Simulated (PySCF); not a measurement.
SMILES [OH][Al]([O][SiH2]C)[OH] (CH7AlO3Si) (PBE0/def2-SVP optimised geometry):

```
13

Si    -1.620     1.234     0.045
C     -1.142     2.878    -0.709
O     -0.339     0.192     0.000
Al     0.541    -1.249     0.000
O      2.237    -1.249     0.000
O     -0.280    -2.730    -0.004
H     -2.777     0.657    -0.710
H     -2.042     1.439     1.467
H     -0.305     3.339    -0.161
H     -0.839     2.758    -1.761
H     -1.994     3.576    -0.678
H      2.777    -0.458     0.006
H      0.170    -3.576    -0.004
```

Computed with PBE0/def2-TZVP run with PySCF.

Problem. What are the frontier orbital energies and the dipole moment?

Solution. HOMO-2 -9.03 eV, HOMO-1 -8.48 eV, HOMO -8.44 eV, LUMO -0.54 eV, LUMO+1 0.86 eV; dipole moment 1.60 D.

On the same geometry PBE/def2-TZVP (PySCF 2.14.0) gives HOMO-2 -7.32 eV, HOMO-1 -7.04 eV, HOMO -7.02 eV, LUMO -1.41 eV, LUMO+1 0.07 eV; dipole moment 1.59 D.

Meta-Löwdin charges at PBE0/def2-TZVP: Si1 0.90, C2 -0.62, O3 -0.86, Al4 1.32, O5 -0.79, O6 -0.79, H7 -0.13, H8 -0.13, H9 0.13, H10 0.13, H11 0.13, H12 0.36, H13 0.36.
